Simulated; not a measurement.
All-electron atom: Fr73+ in [Ne] 3s2 3p2 (the NIST ground configuration). Method: non-relativistic Kohn-Sham, PBE, spin-polarised, spherical densities, point nucleus; open shells are filled with parallel spins first (spin-orbit coupling, left out, can overturn this in heavy ions); relativity is left out, which matters for an element this heavy; computed with a radial shooting solver on a logarithmic mesh with Libxc functionals.

Normalised radial functions P(r) = r R(r), r in bohr:

| r | 2s down | 3s up | 3s down |
|---|---|---|---|
| 0.001237 | 0.6061 | 0.3163 | 0.3158 |
| 0.001373 | 0.6644 | 0.3467 | 0.3462 |
| 0.001535 | 0.7323 | 0.3821 | 0.3816 |
| 0.001717 | 0.8058 | 0.4204 | 0.4198 |
| 0.001905 | 0.8790 | 0.4585 | 0.4579 |
| 0.002131 | 0.9632 | 0.5024 | 0.5017 |
| 0.002365 | 1.0461 | 0.5455 | 0.5448 |
| 0.002645 | 1.1403 | 0.5945 | 0.5937 |
| 0.002935 | 1.2317 | 0.6420 | 0.6411 |
| 0.003283 | 1.3336 | 0.6948 | 0.6939 |
| 0.003642 | 1.4304 | 0.7449 | 0.7439 |
| 0.004074 | 1.5354 | 0.7991 | 0.7980 |
| 0.004557 | 1.6391 | 0.8524 | 0.8512 |
| 0.005056 | 1.7319 | 0.8998 | 0.8986 |
| 0.005656 | 1.8249 | 0.9469 | 0.9456 |
| 0.006275 | 1.9014 | 0.9851 | 0.9837 |
| 0.007019 | 1.9687 | 1.0177 | 1.0163 |
| 0.007788 | 2.0124 | 1.0375 | 1.0360 |
| 0.008711 | 2.0332 | 1.0442 | 1.0428 |
| 0.009666 | 2.0223 | 1.0337 | 1.0322 |
| 0.01081 | 1.9709 | 1.0004 | 0.9989 |
| 0.01209 | 1.8708 | 0.9400 | 0.9386 |
| 0.01342 | 1.7277 | 0.8562 | 0.8549 |
| 0.01501 | 1.5131 | 0.7326 | 0.7315 |
| 0.01665 | 1.2529 | 0.5845 | 0.5835 |
| 0.01863 | 0.9039 | 0.3878 | 0.3871 |
| 0.02067 | 0.5160 | 0.1713 | 0.1709 |
| 0.02312 | 0.0334 | -0.0948 | -0.0949 |
| 0.02565 | -0.4673 | -0.3664 | -0.3661 |
| 0.02869 | -1.0487 | -0.6743 | -0.6736 |
| 0.03209 | -1.6527 | -0.9822 | -0.9811 |
| 0.03561 | -2.2096 | -1.2493 | -1.2478 |
| 0.03983 | -2.7739 | -1.4924 | -1.4906 |
| 0.0442 | -3.2342 | -1.6519 | -1.6497 |
| 0.04943 | -3.6272 | -1.7241 | -1.7216 |
| 0.05485 | -3.8690 | -1.6752 | -1.6725 |
| 0.06135 | -3.9742 | -1.4779 | -1.4751 |
| 0.06808 | -3.9179 | -1.1526 | -1.1497 |
| 0.07614 | -3.6958 | -0.6557 | -0.6528 |
| 0.08517 | -3.3275 | -0.0333 | -0.0307 |
| 0.0945 | -2.8876 | 0.6148 | 0.6169 |
| 0.1057 | -2.3548 | 1.3253 | 1.3264 |
| 0.1173 | -1.8505 | 1.9300 | 1.9298 |
| 0.1312 | -1.3436 | 2.4479 | 2.4460 |
| 0.1456 | -0.9385 | 2.7494 | 2.7464 |
| 0.1628 | -0.5927 | 2.8449 | 2.8420 |
| 0.1807 | -0.3589 | 2.7208 | 2.7190 |
| 0.2021 | -0.1912 | 2.3949 | 2.3952 |
| 0.226 | -0.0919 | 1.9394 | 1.9419 |
| 0.2508 | -0.0421 | 1.4751 | 1.4792 |
| 0.2805 | -0.0160 | 1.0051 | 1.0096 |
| 0.3113 | -0.0058 | 0.6439 | 0.6479 |
| 0.3482 | -0.0017 | 0.3590 | 0.3619 |
| 0.3863 | -0.0004 | 0.1876 | 0.1895 |
| 0.4321 | -0.0001 | 0.0822 | 0.0833 |
| 0.4794 | 0.0000 | 0.0336 | 0.0341 |
| 0.5363 | 0.0000 | 0.0110 | 0.0112 |

2s down: eigenvalue -21469 eV, 1 radial node at r = 0.0233 bohr, <r> = 0.0720 bohr, 90 % of the charge inside 0.110 bohr. 3s up: eigenvalue -9004.3 eV, 2 radial nodes at r = 0.0222, 0.0856 bohr, <r> = 0.168 bohr, 90 % of the charge inside 0.242 bohr. 3s down: eigenvalue -8973.5 eV, 2 radial nodes at r = 0.0222, 0.0856 bohr, <r> = 0.168 bohr, 90 % of the charge inside 0.242 bohr.

Run time: the calculation behind this took 0.09 s (wall time) on one thread (processor not recorded).
